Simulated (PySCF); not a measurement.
H₃BF₃N, charge -1, doublet, at the geometry of the source list (a state made from the parent by changing its charge; the spin is typed, not shown lowest) (in this run its highest filled SCF level lies above zero, so its values depend strongly on the basis, on diffuse functions most of all), with bond 2-1 at 1.6 times its length; R2SCAN/3-21G run with PySCF.

PySCF was given this input:
```python
from pyscf import gto, scf, dft

mol = gto.Mole()
mol.atom = '''
    B    -0.10450000    0.52980000    0.66980000
    F     1.90750000    1.10036000    1.20788000
    F    -0.73210000   -0.22820000    1.59350000
    F    -0.85430000    1.53830000    0.17730000
    N     0.10540000   -0.53430000   -0.67550000
    H    -0.51130000   -0.22850000   -1.42320000
    H    -0.13300000   -1.47620000   -0.37730000
    H     1.07680000   -0.48730000   -0.97070000
'''
mol.basis = '3-21g'
mol.charge = -1
mol.spin = 1
mol.verbose = 4
mol.build()

mf = dft.UKS(mol)
mf.xc = 'r2scan'
mf.conv_tol = 1e-7
mf.kernel()
mf.analyze()
```

Output, abridged:

```
PySCF version 2.14.0

[INPUT] verbose = 4
[INPUT] num. atoms = 8
[INPUT] num. electrons = 43
[INPUT] charge = -1
[INPUT] spin (= nelec alpha-beta = 2S) = 1
[INPUT] symmetry False subgroup None
[INPUT] Mole.unit = angstrom
[INPUT] Symbol           X                Y                Z      unit          X                Y                Z       unit  Magmom
[INPUT]  1 B     -0.104500000000   0.529800000000   0.669800000000 AA   -0.197476380017   1.001176900795   1.265738558234 Bohr   0.0
[INPUT]  2 F      1.907500000000   1.100360000000   1.207880000000 AA    3.604652582608   2.079379038426   2.282562391340 Bohr   0.0
[INPUT]  3 F     -0.732100000000  -0.228200000000   1.593500000000 AA   -1.383468495794  -0.431235501626   3.011278579494 Bohr   0.0
[INPUT]  4 F     -0.854300000000   1.538300000000   0.177300000000 AA   -1.614393028216   2.906965697418   0.335048441885 Bohr   0.0
[INPUT]  5 N      0.105400000000  -0.534300000000  -0.675500000000 AA    0.199177133529  -1.009680668355  -1.276509997144 Bohr   0.0
[INPUT]  6 H     -0.511300000000  -0.228500000000  -1.423200000000 AA   -0.966216967490  -0.431802419463  -2.689458220481 Bohr   0.0
[INPUT]  7 H     -0.133000000000  -1.476200000000  -0.377300000000 AA   -0.251333574567  -2.789613705083  -0.712993666798 Bohr   0.0
[INPUT]  8 H      1.076800000000  -0.487300000000  -0.970700000000 AA    2.034857090932  -0.920863540501  -1.834357149115 Bohr   0.0

nuclear repulsion = 172.648480148699
number of shells = 31
number of NR pGTOs = 84
number of NR cGTOs = 51
basis = 3-21g
ecp = {}

******** <class 'pyscf.dft.uks.UKS'> ********
method = UKS
initial guess = minao
damping factor = 0
level_shift factor = 0
DIIS = <class 'pyscf.scf.diis.CDIIS'>
diis_start_cycle = 1
diis_space = 8
diis_damp = 0
SCF conv_tol = 1e-07
SCF conv_tol_grad = None
SCF max_cycles = 50
direct_scf = True
direct_scf_tol = 1e-13
number electrons alpha = 22  beta = 21
XC library pyscf.dft.libxc version 7.1.2
    S. Lehtola, C. Steigemann, M. J. T. Oliveira, and M. A. L. Marques,  SoftwareX 7, 1–5 (2018)
XC functionals = r2scan
    J. W. Furness, A. D. Kaplan, J. Ning, J. P. Perdew, and J. Sun,  J. Phys. Chem. Lett. 11, 8208–8215 (2020)
    J. W. Furness, A. D. Kaplan, J. Ning, J. P. Perdew, and J. Sun,  J. Phys. Chem. Lett. 11, 9248–9248 (2020)
    J. W. Furness, A. D. Kaplan, J. Ning, J. P. Perdew, and J. Sun,  J. Phys. Chem. Lett. 11, 8208–8215 (2020)
    J. W. Furness, A. D. Kaplan, J. Ning, J. P. Perdew, and J. Sun,  J. Phys. Chem. Lett. 11, 9248–9248 (2020)
radial grids:
    Treutler-Ahlrichs [JCP 102, 346 (1995); DOI:10.1063/1.469408] (M4) radial grids

becke partition: Becke, JCP 88, 2547 (1988); DOI:10.1063/1.454033
pruning grids: <function nwchem_prune>
grids dens level: 3
symmetrized grids: False
atomic radii adjust function: <function treutler_atomic_radii_adjust>
small_rho_cutoff = 0
Set gradient conv threshold to 0.000316228
tot grids = 100160
init E= -378.736699454985

cycle= 1 E= -378.456642593391  delta_E= 0.28  |g|= 0.764  |ddm|= 1.84
cycle= 2 E= -365.386691493246  delta_E= 13.1  |g|= 2.81  |ddm|=  9.3
cycle= 3 E= -378.461460033529  delta_E= -13.1  |g|= 0.682  |ddm|= 9.27
cycle= 4 E= -378.660779756437  delta_E= -0.199  |g|= 0.152  |ddm|= 1.42
cycle= 5 E= -378.592271767683  delta_E= 0.0685  |g|= 0.43  |ddm|= 2.72
cycle= 6 E= -378.642088000673  delta_E= -0.0498  |g|= 0.279  |ddm|= 0.239
cycle= 7 E= -378.651012718147  delta_E= -0.00892  |g|= 0.257  |ddm|= 0.178
cycle= 8 E= -378.683082631114  delta_E= -0.0321  |g|= 0.0919  |ddm|= 0.675
cycle= 9 E= -378.688356615944  delta_E= -0.00527  |g|= 0.00861  |ddm|= 0.478
cycle= 10 E= -378.688300634511  delta_E= 5.6e-05  |g|= 0.0107  |ddm|= 0.0879
cycle= 11 E= -378.688400384417  delta_E= -9.97e-05  |g|= 0.00161  |ddm|= 0.0829
cycle= 12 E= -378.688401647412  delta_E= -1.26e-06  |g|= 0.000674  |ddm|= 0.00817
cycle= 13 E= -378.688402008467  delta_E= -3.61e-07  |g|= 0.000274  |ddm|= 0.00419
cycle= 14 E= -378.688402040199  delta_E= -3.17e-08  |g|= 5.65e-05  |ddm|= 0.000767
Extra cycle  E= -378.688402039514  delta_E= 6.85e-10  |g|= 7.66e-05  |ddm|= 0.00039
converged SCF energy = -378.688402039514  <S^2> = 0.75510212  2S+1 = 2.0050956
**** SCF Summaries ****
Total Energy =                        -378.688402039514131
Nuclear Repulsion Energy =             172.648480148698553
One-electron Energy =                 -879.835280839561165
Two-electron Energy =                  328.498398651348396
Two-electron Coulomb Energy =          372.092247962258625
DFT Exchange-Correlation Energy =      -43.593849310910208
**** MO energy ****
                             alpha | beta                alpha | beta
MO #1   energy= -24.1374319167421  | -24.1368322229821  occ= 1 | 1
MO #2   energy= -24.1366245447483  | -24.1359872548954  occ= 1 | 1
MO #3   energy= -23.9293908449258  | -23.9252255746145  occ= 1 | 1
MO #4   energy= -13.9317263637276  | -13.9259630478423  occ= 1 | 1
MO #5   energy= -6.46576957799267  | -6.46051514728308  occ= 1 | 1
MO #6   energy= -0.937672446503407 | -0.936437042971395 occ= 1 | 1
MO #7   energy= -0.904375413934305 | -0.903190676095022 occ= 1 | 1
MO #8   energy= -0.685675778759488 | -0.677890712062583 occ= 1 | 1
MO #9   energy= -0.666768067704641 | -0.658593218432905 occ= 1 | 1
MO #10  energy= -0.300680304066784 | -0.291898490780155 occ= 1 | 1
MO #11  energy= -0.299012486300977 | -0.28594074917263  occ= 1 | 1
MO #12  energy= -0.281969746777305 | -0.275218773459886 occ= 1 | 1
MO #13  energy= -0.219310268680549 | -0.21412340301991  occ= 1 | 1
MO #14  energy= -0.216052233916132 | -0.212656826319859 occ= 1 | 1
MO #15  energy= -0.174502893870971 | -0.167382200054063 occ= 1 | 1
MO #16  energy= -0.119426720286191 | -0.119202259279738 occ= 1 | 1
MO #17  energy= -0.109728857983775 | -0.108891846362432 occ= 1 | 1
MO #18  energy= -0.108177065956783 | -0.103796555656637 occ= 1 | 1
MO #19  energy= 0.0190275408640641 | 0.036688478713363  occ= 1 | 1
MO #20  energy= 0.0693116443303862 | 0.0733152736175126 occ= 1 | 1
MO #21  energy= 0.070386984209784  | 0.074433214345386  occ= 1 | 1
MO #22  energy= 0.206706838067465  | 0.267345819954158  occ= 1 | 0
MO #23  energy= 0.246910031132737  | 0.300294625187609  occ= 0 | 0
MO #24  energy= 0.293980565321419  | 0.355918270734577  occ= 0 | 0
MO #25  energy= 0.312511942508611  | 0.359271835947832  occ= 0 | 0
MO #26  energy= 0.406362724660466  | 0.429016055037307  occ= 0 | 0
MO #27  energy= 0.444233770883866  | 0.463862251316249  occ= 0 | 0
MO #28  energy= 0.475292540225676  | 0.482631720888148  occ= 0 | 0
MO #29  energy= 0.69511704417013   | 0.710861664128807  occ= 0 | 0
MO #30  energy= 0.770550772317474  | 0.78690096872989   occ= 0 | 0

To work with the spin densities directly, `use mulliken_meta_spin()` only printing them here.

 ** Mulliken spin pop alpha/beta on meta-lowdin orthogonal AOs **
 ** Mulliken Spin Density (per AO)  **
spin_pop of  0 B 1s        0.00006
spin_pop of  0 B 2s        0.15824
spin_pop of  0 B 3s        0.00368
spin_pop of  0 B 2px       0.10793
spin_pop of  0 B 2py       0.01135
spin_pop of  0 B 2pz       0.01127
spin_pop of  0 B 3px       0.00327
spin_pop of  0 B 3py       0.00012
spin_pop of  0 B 3pz       0.00002
spin_pop of  1 F 1s       -0.00000
spin_pop of  1 F 2s        0.00737
spin_pop of  1 F 3s        0.00009
spin_pop of  1 F 2px       0.06818
spin_pop of  1 F 2py       0.00864
spin_pop of  1 F 2pz       0.00898
spin_pop of  1 F 3px      -0.00008
spin_pop of  1 F 3py      -0.00007
spin_pop of  1 F 3pz      -0.00007
spin_pop of  2 F 1s        0.00000
spin_pop of  2 F 2s        0.00293
spin_pop of  2 F 3s        0.00006
spin_pop of  2 F 2px       0.00936
spin_pop of  2 F 2py      -0.00330
spin_pop of  2 F 2pz      -0.00239
spin_pop of  2 F 3px       0.00012
spin_pop of  2 F 3py       0.00006
spin_pop of  2 F 3pz       0.00002
spin_pop of  3 F 1s        0.00000
spin_pop of  3 F 2s        0.00293
spin_pop of  3 F 3s        0.00006
spin_pop of  3 F 2px       0.00824
spin_pop of  3 F 2py      -0.00223
spin_pop of  3 F 2pz      -0.00389
spin_pop of  3 F 3px       0.00015
spin_pop of  3 F 3py       0.00001
spin_pop of  3 F 3pz       0.00004
spin_pop of  4 N 1s        0.00000
spin_pop of  4 N 2s        0.17432
spin_pop of  4 N 3s        0.01230
spin_pop of  4 N 2px      -0.00862
spin_pop of  4 N 2py      -0.01856
spin_pop of  4 N 2pz      -0.01463
spin_pop of  4 N 3px       0.00119
spin_pop of  4 N 3py       0.00056
spin_pop of  4 N 3pz       0.00049
spin_pop of  5 H 1s        0.17724
spin_pop of  5 H 2s        0.03602
spin_pop of  6 H 1s        0.14957
spin_pop of  6 H 2s        0.03060
spin_pop of  7 H 1s        0.04791
spin_pop of  7 H 2s        0.01048
 ** Mulliken Spin Density (per atom)  **
spin density of  0 B =      0.29594
spin density of  1 F =      0.09302
spin density of  2 F =      0.00686
spin density of  3 F =      0.00531
spin density of  4 N =      0.14705
spin density of  5 H =      0.21326
spin density of  6 H =      0.18018
spin density of  7 H =      0.05838
 ** Mulliken pop alpha/beta on meta-lowdin orthogonal AOs **
 ** Mulliken pop       alpha | beta **
In total            22.00000 | 21.00000
 ** Mulliken atomic charges   ( Nelec_alpha | Nelec_beta ) **
charge of  0B =      0.25500  (     2.52047      2.22453 )
charge of  1F =     -0.55188  (     4.82245      4.72943 )
charge of  2F =     -0.29470  (     4.65078      4.64392 )
charge of  3F =     -0.29364  (     4.64948      4.64416 )
charge of  4N =     -0.40601  (     3.77653      3.62948 )
charge of  5H =      0.04428  (     0.58449      0.37123 )
charge of  6H =      0.07130  (     0.55444      0.37426 )
charge of  7H =      0.17565  (     0.44137      0.38298 )

WARN: System has nonzero charge -1; the dipole moment is origin-dependent.
Location of origin: [0. 0. 0.]

Dipole moment(X, Y, Z, Debye): -2.74699, -4.06097, -4.82780
```
